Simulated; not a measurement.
Results of a calculation; reference values are marked as such.
Ac, configuration [Rn] 6d1 7s2.

Code: a radial shooting solver on a logarithmic mesh with Libxc functionals. Model: scalar-relativistic Kohn-Sham, PBE, spin-polarised, spherical densities, finite nucleus; open shells are filled with parallel spins first (spin-orbit coupling, left out, can overturn this in heavy ions); Fermi nuclear charge, rms radius 5.6697 fm; hard spherical wall at 3.5 bohr.

Energy parts (eV):
| part | energy |
|---|---|
| total | -699019.68 |
| kinetic | 810978.50 |
| electron-nucleus | -1761787.01 |
| Hartree | 263919.12 |
| exchange-correlation | -12130.28 |

Orbitals (lengths in bohr, moments of r in powers of bohr; r(90%) holds 90 % of the orbital's charge):
orbital  occ.  eigenvalue (eV)  r(90%)      <r^2>
1s down     1        -106968.0  0.0264  0.0002873
1s up       1        -106968.0  0.0264  0.0002873
2s up       1        -19732.40  0.0939   0.004311
2s down     1        -19732.36  0.0939   0.004311
2p up       3        -16577.44  0.0909   0.003791
2p down     3        -16577.41  0.0909   0.003791
3s up       1        -4905.294   0.228    0.02761
3s down     1        -4905.281   0.228    0.02761
3p up       3        -4021.204   0.238    0.02926
3p down     3        -4021.190   0.238    0.02926
3d up       5        -3212.233   0.223    0.02431
3d down     5        -3212.209   0.223    0.02431
4s up       1        -1203.336   0.483     0.1287
4s down     1        -1203.308   0.483     0.1287
4p up       3        -914.0444   0.524     0.1492
4p down     3        -914.0177   0.524     0.1492
4d up       5        -608.7349   0.559     0.1640
4d down     5        -608.7029   0.559     0.1640
4f up       7        -280.2592   0.591     0.1690
4f down     7        -280.2238   0.591     0.1690
5s up       1        -242.7474    1.01     0.5721
5s down     1        -242.6406    1.01     0.5721
5p up       3        -155.7280    1.15     0.7312
5p down     3        -155.6300    1.15     0.7313
5d up       5         -61.3261    1.42      1.073
5d down     5         -61.2382    1.42      1.071
6s up       1         -24.7360    2.29      2.898
6s down     1         -24.3664    2.29      2.877
6p up       3          -4.6911    2.58      3.822
6p down     3          -4.1123    2.58      3.800
6d up       1          18.8214    2.82      4.880
6d down     0          19.5632    2.82      4.871
7s up       1          31.2707    2.97      5.368
7s down     1          31.8590    2.97      5.385
7p up       0          49.4499    3.01      5.232
7p down     0          49.9305    3.02      5.249
7d up       0          78.3199    3.05      4.995
7d down     0          78.7594    3.05      4.999

The highest occupied level is 7s down at 31.859 eV. The configuration is held as typed, so some empty levels lie below it. The pressure on the wall is 803 GPa. Summed over all electrons, <r^2> = 66.19 bohr^2, which gives a Langevin (diamagnetic) susceptibility term of -52.4 x 10^-6 cm^3/mol. The density falls to 0.001 e/bohr^3 at r = 3.37 bohr.

The run behind this took 0.32 s on one thread (processor not recorded).
